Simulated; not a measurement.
Reaction (cleavage of the Ge–Si bond): `F[SiH](Cl)[GeH3]` + `N=C=O` → `O=C=[N][GeH3]` + `F[SiH2]Cl`

Computed with an electronic-structure code on PBE0-D4/def2-TZVP structures; ΔE is electronic, products minus reactants. CCSD(T)/CBS adds triple-zeta CCSD(T) − MP2 to the extrapolated MP2 energy (def2 sets, frozen cores). This one scheme is used for every species. DFT in def2-TZVPP. For Ge outer-core shells are correlated without core-valence functions, which leaves a few kJ/mol of doubt a bond. Scalar relativity is left out up to krypton. Each species was taken in one conformer, which may not be the lowest.

| level | ΔE (kJ/mol) |
| --- | --- |
| PBE0-D4 | -18.9 |
| r2SCAN0-D4 | -27.4 |
| CAM-B3LYP | -36.0 |
| LC-ωPBE | -29.2 |

Problem. What does CCSD(T)/CBS give? (An estimate is asked.)

Solution. The calculation gave: -31.6 kJ/mol. The listed levels differ from it by 12.7, 4.2, -4.4, 2.4 kJ/mol.

Largest T1 diagnostic among the species: 0.018.

From r2SCAN to r2SCAN0 (25 % exact exchange), in def2-TZVPP and without D4, ΔE moves by −5.4 kJ/mol. The D4 term adds +3.7 kJ/mol with B3LYP and +2.1 kJ/mol with PBE0; it sums over pairs of atoms, weighted by their polarisabilities, and B3LYP, whose exchange is more repulsive, gets the larger term. At CCSD(T), def2-SVP lies −10.9 kJ/mol from the extrapolated value and def2-TZVPP −5.5 kJ/mol.

B3LYP here is the variant with VWN-RPA as its local correlation; programs differ in this.

CCSD(T)/CBS has its own doubt, a few kJ/mol and more with outer-core shells, so smaller differences from it don't rank the levels.

Wall-clock times of runs on species here (4 to 8 atoms): LC-wPBE/def2-TZVPP single point (3 runs), 1.5 to 2 s each; PBE0-D4/def2-TZVP vibrational analysis (4 runs), 16 to 85 s each. They ran on 2 to 4 threads of AMD EPYC 7R13 or Arm Neoverse V2 (where recorded). Some hosts were shared, and the program was a development build.
